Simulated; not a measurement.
All-electron atom: the plutonium ion Pu4+ in [Rn] 5f4. Calculated with a radial shooting solver on a logarithmic mesh with Libxc functionals: scalar-relativistic Kohn-Sham, PBEsol, spin-polarised, spherical densities, finite nucleus; open shells are filled with parallel spins first (spin-orbit coupling, left out, can overturn this in heavy ions); Fermi nuclear charge, rms radius 5.8948 fm.

Unscreened Slater integrals over Kohn-Sham orbitals (eV). They are taken over the spin-up orbitals. Empty in this configuration: 6d.

integral     value
F0(5f,5f)   20.235
F2(5f,5f)   10.166
F4(5f,5f)   6.6546
F6(5f,5f)   4.8886
F0(5f,6p)   16.543
F2(5f,6p)   7.5520
G2(5f,6p)   5.0211
G4(5f,6p)   3.7396
F0(5f,6s)   18.685
G3(5f,6s)   6.0406
F0(5f,5d)   23.509
F2(5f,5d)   11.211
F4(5f,5d)   7.2269
G1(5f,5d)   13.299
G3(5f,5d)   8.2252
G5(5f,5d)   5.8723
F0(5f,6d)   13.111
F2(5f,6d)   4.7773
F4(5f,6d)   2.6388
G1(5f,6d)   2.6269
G3(5f,6d)   2.0829
G5(5f,6d)   1.6057
F0(6p,6p)   14.803
F2(6p,6p)   8.1542
F0(6p,6s)   16.017
G1(6p,6s)   10.079
F0(6p,5d)   17.935
F2(6p,5d)   6.1420
G1(6p,5d)   1.8170
G3(6p,5d)   1.7494
F0(6p,6d)   12.325
F2(6p,6d)   6.1698
G1(6p,6d)   6.8443
G3(6p,6d)   4.3573
F0(6s,6s)   17.773
F0(6s,5d)   20.841
G2(6s,5d)   3.6431
F0(6s,6d)   12.884
G2(6s,6d)   3.5543
F0(5d,5d)   29.129
F2(5d,5d)   15.446
F4(5d,5d)   10.533
F0(5d,6d)   13.774
F2(5d,6d)   3.4055
F4(5d,6d)   1.5211
G0(5d,6d)  0.63679
G2(5d,6d)  0.83742
G4(5d,6d)  0.72221
F0(6d,6d)   10.933
F2(6d,6d)   5.9673
F4(6d,6d)   4.0582

Derived for the open shells (J is the average intra-shell exchange parameter used in DFT+U). 5f: F4/F2 = 0.655, F6/F2 = 0.481, J = (286 F2 + 195 F4 + 250 F6)/6435 = 0.8434 eV.

The calculation behind this took 0.38 s of wall time on one thread (processor not recorded).
